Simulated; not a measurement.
The numbers below are computed, except where a source is named.
Valence configurations of neutral bohrium (all share [Rn]). Level of theory: scalar-relativistic Kohn-Sham, PBE, spin-unpolarised, spherical densities, point nucleus (a radial shooting solver on a logarithmic mesh with Libxc functionals). Energies are relative to 5f14 6d5 7s2; eigenvalues in eV.

valence,E (eV),e(5f),e(6d),e(7p),e(7s)
5f14 6d5 7s2,0.000,-36.136,-4.392,-,-7.350
5f14 6d4.5 7s2 7p0.5,1.818,-37.916,-5.711,-1.688,-8.352
5f14 6d6 7s1,3.085,-34.932,-3.755,-,-6.976
5f14 6d7,6.412,-33.909,-3.236,-,-
5f14 6d5 7s1 7p1,6.491,-38.233,-6.190,-2.053,-8.824
5f14 6d3 7s2 7p2,9.649,-43.283,-9.475,-3.057,-11.017
5f13 6d6 7s2,34.186,-41.704,-5.229,-,-7.570
5f13 6d5 7s2 7p1,39.176,-45.467,-8.034,-2.181,-9.623
5f12 6d7 7s2,73.131,-47.323,-6.065,-,-7.755
5f11.5 6d7.5 7s2,94.403,-50.152,-6.483,-,-7.838

NIST lists [Rn] 5f14 6d5 7s2 as the ground configuration; this level of theory agrees among the configurations tried. The energies are those of spherical spin-averaged densities, not of single terms.

Run times: 10 timed runs behind this took 0.28 to 0.3 s of wall time each (median 0.29 s), on one thread (processor not recorded).
